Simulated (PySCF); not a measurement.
Mean harmonic wavenumber (cm⁻¹) of eight silicon and germanium compounds: PBE-D3(BJ) beside B3LYP-D3(BJ), computed with PySCF for isolated molecules in the bases named; differences from unrounded values. The eight are the first of their class met in an unordered collection, after screening for sound electronic states; none was chosen by its value. Each level has its own optimised geometry.

| molecule | basis | B3LYP-D3(BJ) | PBE-D3(BJ) | difference |
|---|---|---|---|---|
| CH₄Si, SMILES C=[SiH2] | def2-TZVP | 1465 | 1419 | -46 |
| CH₅FOSi, SMILES C[Si@H](O)F | def2-SVP | 1304 | 1271 | -33 |
| C2H7F2NSi, SMILES CC[Si](N)(F)F | def2-SVP | 1297 | 1265 | -31 |
| C2H7FSi2, SMILES F[SiH2]/C=C\[SiH3] | def2-SVP | 1136 | 1100 | -36 |
| C2H6ClFSi2, SMILES F[C@H]1C[SiH2][Si@H]1Cl | def2-SVP | 1092 | 1059 | -34 |
| C3H8GeO, SMILES C/C=C/[O][GeH3] | def2-SVP | 1295 | 1259 | -36 |
| FH6NOSi2, SMILES O[Si@@H](N[SiH3])F | def2-SVP | 1104 | 1071 | -34 |
| C3H9FOSi, SMILES CC[Si](C)(O)F | def2-SVP | 1342 | 1309 | -33 |

PBE-D3(BJ) lies below B3LYP-D3(BJ) in 8 and above it in 0 of the eight; the mean signed difference is -35 and the largest -46 cm⁻¹.
